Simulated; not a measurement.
Sc, 21 electrons, occupied as [Ar] 3d1 4p2 (not the ground configuration).

Calculated with a radial shooting solver on a logarithmic mesh with Libxc functionals: non-relativistic Kohn-Sham, TPSS, spin-polarised, spherical densities, point nucleus; open shells are filled with parallel spins first; meta-GGA in the generalised Kohn-Sham scheme.

Energy parts (hartree):
part                       energy
total                  -760.45566
kinetic                 759.74571
electron-nucleus      -1798.38038
Hartree                 317.06247
exchange-correlation    -38.88346

Orbitals (lengths in bohr, moments of r in powers of bohr; r(max) is where P^2 peaks; r(90%) holds 90 % of the orbital's charge):
orbital,occ.,eigenvalue (hartree),r(max),r(90%),<r^2>,<r>
1s up,1,-161.1242,0.04836,0.131,0.007259,0.07354
1s down,1,-161.1232,0.04836,0.131,0.007258,0.07354
2s up,1,-17.42858,0.2854,0.537,0.1412,0.3456
2s down,1,-17.41933,0.2853,0.537,0.1411,0.3454
2p up,3,-14.36696,0.2329,0.508,0.1176,0.3086
2p down,3,-14.35886,0.2329,0.507,0.1175,0.3085
3s up,1,-2.12596,0.9306,1.62,1.344,1.080
3s down,1,-2.09108,0.9294,1.61,1.343,1.080
3p up,3,-1.34390,0.9668,1.79,1.601,1.167
3p down,3,-1.30778,0.9657,1.79,1.601,1.167
3d up,1,-0.20479,1.074,3.11,4.082,1.742
3d down,0,-0.16598,1.078,2.92,3.654,1.673
4s up,0,-0.20969,3.160,5.39,15.11,3.647
4p up,2,-0.10361,3.842,6.74,23.52,4.536

The highest occupied level is 4p up at -2.819 eV. The configuration is held as typed, so some empty levels lie below it. Virial ratio -V/T = 2.00093. The electron density at the nucleus is 6185 e/bohr^3. Spin moment in Bohr magnetons: 3. The spin density at the nucleus is -0.1905 e/bohr^3 (1s -0.0165, 2s -0.1721, 3s -0.0020), a Fermi contact field of -9.99 T. Summed over all electrons, <r^2> = 64.42 bohr^2, which gives a Langevin (diamagnetic) susceptibility term of -51 x 10^-6 cm^3/mol. The density falls to 0.001 e/bohr^3 at r = 5.37 bohr.

Run time: the run behind this took 0.23 s of wall time on one thread of Arm Neoverse N1. The host was shared with other jobs, which can slow a run.
